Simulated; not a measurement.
Reaction (redistribution): `CC[SiH2]P` + `N#[C][GeH2][SH]` → `[PH2][GeH2][SH]` + `CC[SiH2]C#N`

Computed with an electronic-structure code on PBE0-D4/def2-TZVP structures; ΔE is electronic, products minus reactants. CCSD(T)/CBS is the MP2 limit (def2-TZVPP, def2-QZVPP) plus CCSD(T) − MP2 in def2-TZVPP, frozen cores. DFT in def2-TZVPP. For Ge outer-core shells are correlated without core-valence functions, which leaves a few kJ/mol of doubt a bond. Scalar relativity is left out up to krypton. One conformer a species, not always the lowest.

`CC[SiH2]P`:

```xyz
13

C    -0.743   -0.027    1.540
C     0.528   -0.582    0.905
Si    0.919    0.158   -0.776
P    -0.780   -0.276   -2.201
H    -0.917   -0.457    2.530
H    -1.624   -0.247    0.932
H    -0.691    1.059    1.659
H     0.456   -1.668    0.789
H     1.391   -0.402    1.555
H     1.174    1.620   -0.641
H     2.136   -0.476   -1.355
H    -0.243    0.535   -3.236
H    -1.608    0.764   -1.700
```

`N#[C][GeH2][SH]`:

```xyz
7

N    -0.881    1.526    2.009
C    -0.336    0.833    1.268
Ge    0.544   -0.343    0.018
S    -0.157    0.108   -2.023
H     0.199   -1.767    0.456
H     2.038   -0.031    0.065
H    -1.408   -0.326   -1.794
```

`[PH2][GeH2][SH]`:

```xyz
8

P    -0.352   -0.200   -1.785
Ge    0.807    0.297    0.161
S    -0.116   -0.518    2.019
H    -0.637   -1.527   -1.372
H    -1.577    0.310   -1.277
H     0.941    1.827    0.267
H     2.196   -0.355    0.114
H    -1.262    0.167    1.873
```

`CC[SiH2]C#N`:

Cartesian coordinates in Å:
```
C -0.214 0.416 -1.473
C -0.935 0.135 -0.158
Si 0.115 -0.768 1.091
C 1.625 0.257 1.429
N 2.551 0.919 1.610
H -0.866 0.939 -2.176
H 0.115 -0.508 -1.955
H 0.671 1.038 -1.317
H -1.833 -0.470 -0.328
H -1.279 1.067 0.303
H 0.613 -2.068 0.579
H -0.564 -0.958 2.395
```

(1) Is it downhill or uphill in electronic energy at CCSD(T)/CBS, and by how much? (An estimate is asked.)

(2) What do these levels give: BLYP-D4, r2SCAN-D4, HF/def2-SVP, HF/def2-TZVPP, CCSD/def2-TZVPP, HF/def2-QZVPP? (Best estimate.)

(3) What do rigid-rotor, harmonic-oscillator terms from PBE0-D4/def2-TZVP frequencies (298.15 K, 1 bar) make of the CCSD(T)/CBS value? (Best estimate.)

Largest T1 diagnostic among the species: 0.012.

## Answers

(1) The calculation gave: Downhill: ΔE = -32.6 kJ/mol.

(2) Computed: BLYP-D4 -36.4, r2SCAN-D4 -34.8, HF/def2-SVP -32.1, HF/def2-TZVPP -34.0, CCSD/def2-TZVPP -29.9, HF/def2-QZVPP -34.5 kJ/mol.

(3) The calculation gave: ΔZPE = +0.7 kJ/mol, ΔH = -31.9 kJ/mol, ΔS = 0 J/(mol·K), ΔG = -31.9 kJ/mol.

At CCSD(T), def2-SVP lies +3.9 kJ/mol from the extrapolated value and def2-TZVPP +3.1 kJ/mol. Leaving LDA and LC-ωPBE aside and taking each functional with its dispersion term where it has one, the values, not all of them listed here, spread over 5.8 kJ/mol, from BLYP-D4 to revPBE-D4.

Wall-clock times of runs on species here (7 to 13 atoms): revPBE-D4/def2-TZVPP single point (4 runs), 1.2 to 2.7 s each; PBE-D4/def2-TZVPP single point (4 runs), 1.6 to 3.3 s each; PBE0-D4/def2-TZVPP single point (4 runs), 1.9 to 4.4 s each; r2SCAN-D4/def2-TZVPP single point (4 runs), 2.6 to 7.5 s each; MP2/def2-QZVPP single point (4 runs), 13 to 33 s each; PBE0-D4/def2-TZVP vibrational analysis (4 runs), 61 s to 2.8 min each. They ran on 2 to 4 threads of various Arm Neoverse and Intel Xeon processors (where recorded). Some hosts were shared, and the program was a development build.
